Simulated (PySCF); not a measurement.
A side-by-side comparison of computed properties.

First species: C7H12FOP.
InChI=1S/C7H12FOP/c1-3-6-7(8)10(6)5-4-9-2/h3-5H2,1-2H3

Second species: C5H11N.
SMILES: `C(/C=N/C)CC`

Levels: PBE0/pcSseg-1 for dipole moment, HOMO energy, LUMO energy and HOMO–LUMO gap; GFN2-xTB for rotational constant A and rotational constant C. Geometries: GFN2-xTB. All species are isolated and taken at one optimised geometry, non-relativistic unless stated. Electronic properties by PySCF.

Dipoles, sizes and rotational constants follow the conformer. The torsions of the flexible species, by atom-mapped SMILES:
- `[CH3:1][CH2:2][C:3]1=[C:4]([F:5])[P:6]1[CH2:7][CH2:8][O:9][CH3:10]`: C1–C2–C3–C4 -7°, C4–P6–C7–C8 -108°, P6–C7–C8–O9 30°, C7–C8–O9–C10 -175°
- `[CH3:1][CH2:2][CH2:3]/[CH:4]=[N:5]/[CH3:6]`: C1–C2–C3–C4 66°, C2–C3–C4–N5 -125°

| property | column X | column Y |
| --- | --- | --- |
| dipole moment | 1.36 D | 2.15 D |
| HOMO energy | -6.99 eV | -6.09 eV |
| LUMO energy | 0.22 eV | 0.54 eV |
| HOMO–LUMO gap | 7.21 eV | 6.63 eV |
| rotational constant A | 7.652 GHz | 2.274 GHz |
| rotational constant C | 1.560 GHz | 0.518 GHz |

(1) Which column belongs to which species?

(2) How does each property change from the first species to the second?

Results:

(1) Column X is the second species and column Y the first. The first has 22 atoms and 86 electrons, the second 17 and 48.

(2) dipole moment -0.79 D; HOMO energy -0.90 eV; LUMO energy -0.32 eV; HOMO–LUMO gap +0.58 eV; rotational constant A +5.378 GHz; rotational constant C +1.042 GHz.

On the first: A dipole of 2.15 D is allowed in C1, and pure rotational transitions are dipole-allowed. In atomic units the dipole is 0.85 e·bohr (1 au = 2.5417 D).

On the second: The dipole matches unit charges of opposite sign 0.28 Å apart (1 e·Å = 4.8032 D).

Of two timed runs behind this (PBE0/pcSseg-1 NMR shielding; inputs of 17 to 22 atoms), the shorter needed 19 s of wall time and the longer 4.1 min, on one thread (processor not recorded).
